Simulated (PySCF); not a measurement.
3-ethenylsiletane (C5H10Si), SMILES C1C(C=C)C[SiH2]1. Heavy atoms are numbered as in [CH2:1]=[CH:2][CH:3]1[CH2:4][SiH2:5][CH2:6]1. Hydrogens are named by the atom that carries them.

Coordinates come from a PBE0-D3(BJ)/def2-SVP optimisation. Other conformers were not sampled.

All values below come from M06-2X/def2-TZVP (PySCF).

Atomic charges (e), one atom of each kind:

| atom | IAO | meta-Löwdin | Mulliken | Löwdin |
|---|---|---|---|---|
| C1 (CH2) | -0.32 | -0.27 | -0.31 | -0.22 |
| C2 (CH) | -0.12 | -0.09 | -0.09 | -0.19 |
| C3 (CH) | -0.10 | -0.06 | -0.10 | -0.27 |
| C4 (CH2) | -0.55 | -0.45 | -0.44 | -0.33 |
| Si5 (SiH2) | 0.79 | 0.64 | 0.30 | 0.31 |
| H on C1 | 0.14 | 0.11 | 0.12 | 0.12 |
| H on C2 | 0.13 | 0.10 | 0.14 | 0.14 |
| H on C3 | 0.13 | 0.10 | 0.14 | 0.16 |
| H on C4 | 0.14 | 0.11 | 0.15 | 0.14 |
| H on Si5 | -0.13 | -0.10 | -0.03 | -0.04 |

Give the Mayer and Wiberg (Löwdin basis) orders of the bonds. (Estimate from the structure and the level; the computed values follow.)


| bond | Mayer | Wiberg |
|---|---|---|
| C1–C2 | 1.91 | 2.18 |
| C2–C3 | 0.97 | 1.19 |
| C3–C4 | 0.89 | 1.13 |
| C4–Si5 | 0.98 | 1.09 |
| C3–C6 | 0.89 | 1.13 |
| Si5–C6 | 0.98 | 1.09 |
